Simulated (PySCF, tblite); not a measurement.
Isomers of C6H4F3N3, one GFN2-xTB conformer each. Single-point energies are computed at PBE0/pcSseg-1 (PySCF, gas phase, no added dispersion term), electronic only.

```json
{"SMILES": "C#CCn1ncc(C(F)(F)F)n1", "GFN2-xTB relative energy (kJ/mol)": "0.0"}
{"SMILES": "C=Cc1cnnnc1C(F)(F)F", "GFN2-xTB relative energy (kJ/mol)": "35.6"}
{"SMILES": "C#CCn1cc(C(F)(F)F)nn1", "GFN2-xTB relative energy (kJ/mol)": "18.3"}
```

Conformers: `[CH:1]#[C:2][CH2:3][n:4]1[n:5][cH:6][c:7]([C:8]([F:9])([F:10])[F:11])[n:12]1` with C2–C3–N4–N5 -88°; `[CH2:1]=[CH:2][c:3]1[cH:4][n:5][n:6][n:7][c:8]1[C:9]([F:10])([F:11])[F:12]` with C1–C2–C3–C4 -30°; `[CH:1]#[C:2][CH2:3][n:4]1[cH:5][c:6]([C:7]([F:8])([F:9])[F:10])[n:11][n:12]1` with C2–C3–N4–C5 -49°.

**Question.** What does PBE0/pcSseg-1 give for the same structures?

**Answer.** 
```
               SMILES  PBE0/pcSseg-1 E (Eh)  PBE0/pcSseg-1 (kJ/mol)  GFN2-xTB (kJ/mol)  point group
  C=Cc1cnnnc1C(F)(F)F            -693.93328                     0.0               35.6           C1
C#CCn1ncc(C(F)(F)F)n1            -693.92859                    12.3                0.0           C1
C#CCn1cc(C(F)(F)F)nn1            -693.92183                    30.1               18.3           C1
```

GFN2-xTB puts C#CCn1ncc(C(F)(F)F)n1 lowest instead; measured from each level's own lowest isomer, the values differ by up to 35.6 kJ/mol (C=Cc1cnnnc1C(F)(F)F: 35.6 against 0.0). As drawn, the lowest has a C=C bond outside aromatic rings, which the highest lacks; the highest has a C≡C bond, which the lowest lacks.

**Question.** Which frontier levels, dipoles and rotational constants go with these structures?

**Answer.** 
```json
{"SMILES": "C=Cc1cnnnc1C(F)(F)F", "HOMO (eV, PBE0/pcSseg-1)": "-7.64", "LUMO (eV)": "-2.86", "dipole (D)": "5.43", "A, B, C (MHz)": "1265, 935.2, 597.0"}
{"SMILES": "C#CCn1ncc(C(F)(F)F)n1", "HOMO (eV, PBE0/pcSseg-1)": "-8.47", "LUMO (eV)": "-0.92", "dipole (D)": "2.98", "A, B, C (MHz)": "2164, 500.6, 471.9"}
{"SMILES": "C#CCn1cc(C(F)(F)F)nn1", "HOMO (eV, PBE0/pcSseg-1)": "-8.33", "LUMO (eV)": "-0.78", "dipole (D)": "5.82", "A, B, C (MHz)": "2059, 511.3, 454.1"}
```

**Question.** What happens when harmonic zero-point energies from GFN2-xTB frequencies are added?

**Answer.** 
```tsv
SMILES	ZPE (kJ/mol)	electronic (kJ/mol)	with ZPE (kJ/mol)
C=Cc1cnnnc1C(F)(F)F	253.4	0.0	0.0
C#CCn1ncc(C(F)(F)F)n1	256.0	12.3	14.9
C#CCn1cc(C(F)(F)F)nn1	254.8	30.1	31.5
```

The zero-point energies span 2.6 kJ/mol. The order is unchanged.

Wall times with 16 atoms in the input, where recorded: PBE0/pcSseg-1 NMR shielding in PySCF (3 runs), 42 s to 2.6 min each. They ran on one thread of Arm Neoverse V1 (where recorded). Each time covers all that its run computed. Some hosts were shared with other jobs, which can slow a run.
